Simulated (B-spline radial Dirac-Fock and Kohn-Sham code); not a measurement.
**Photoabsorption cross section of Cm⁵⁺ by shell**

System: curium as Cm⁵⁺, configuration 1s2 2s2 2p6 3s2 3p6 3d10 4s2 4p6 4d10 4f14 5s2 5p6 5d10 5f5 6s2 6p6.

Model: independent-particle photoionisation in a Dirac-Hartree-Slater potential with a Latter tail, all multipoles, thresholds from Dirac-Fock ΔSCF. Program: an atomic code on a B-spline grid.

Computed thresholds (eV): K 128301.5, L1 24604.7, L2 23724.7, L3 19042.6, M1 6419.0, M2 6020.3, M3 4920.3, M4 4300.4, M5 4085.5, N1 1764.8, N2 1582.1, N3 1286.6, N4 997.4, N5 943.9, N6 561.3, N7 547.3, O1 461.7, O2 386.3, O3 313.4, O4 199.5, O5 188.3, O6 69.63, O7 68.09, P1 120.6, P2 94.40, P3 79.75.

```tsv
photon energy (eV)	total (b)	K (%)	L (%)	M (%)	N (%)	O (%)	P (%)
75.6	1.367e+07	–	–	–	–	100.0	–
100	8.297e+06	–	–	–	–	89.0	11.0
111	5.723e+06	–	–	–	–	88.1	11.9
199	833800	–	–	–	–	74.2	25.8
859	3.277e+06	–	–	–	86.9	12.3	0.8
3530	251400	–	–	–	84.1	14.7	1.2
8047.8	139800	–	–	74.9	20.3	4.3	0.5
8730	114200	–	–	74.8	20.3	4.4	0.5
10100	79220	–	–	74.8	20.2	4.5	0.5
15000	28880	–	–	74.5	20.1	4.7	0.7
30000	18280	–	73.9	19.3	5.2	1.3	0.2
80000	1400	–	74.9	18.5	5.0	1.3	0.3
100000	770.3	–	75.0	18.4	5.0	1.3	0.3
200000	516.9	76.6	17.6	4.3	1.2	0.3	0.1
```
